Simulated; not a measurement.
The numbers below are computed, except where a source is named.
Fr2+, 85 electrons, occupied as [Xe] 4f14 5d9 6s2 6p5 6d1 (not the ground configuration). Code: a radial shooting solver on a logarithmic mesh with Libxc functionals. Model: Dirac Kohn-Sham, LDA (Slater exchange, Perdew-Wang correlation), spin-unpolarised, spherical densities, finite nucleus; open shells fill j = l - 1/2 first; Fermi nuclear charge, rms radius 5.6951 fm.

Spin-orbit splittings of the eigenvalues, e(l+1/2) - e(l-1/2), with zeta = 2 splitting/(2l+1) and mean radii in bohr:

| shell | occ. | splitting (eV) | zeta (eV) | <r> j=l-1/2 | <r> j=l+1/2 |
|---|---|---|---|---|---|
| 2p | 6 | 2906 | 1937 | 0.05013 | 0.05968 |
| 3p | 6 | 659.2 | 439.5 | 0.1507 | 0.1680 |
| 3d | 10 | 137.5 | 55.01 | 0.1453 | 0.1505 |
| 4p | 6 | 167.1 | 111.4 | 0.3496 | 0.3852 |
| 4d | 10 | 31.10 | 12.44 | 0.3851 | 0.3961 |
| 4f | 14 | 7.634 | 2.181 | 0.3942 | 0.3999 |
| 5p | 6 | 36.47 | 24.31 | 0.7854 | 0.8667 |
| 5d | 9 | 5.180 | 2.072 | 1.001 | 1.032 |
| 6p | 5 | 5.736 | 3.824 | 1.907 | 2.132 |
| 6d | 1 | 0.4682 | 0.1873 | 3.058 | 3.152 |

The calculation behind this needed 0.17 s on one thread (processor not recorded).
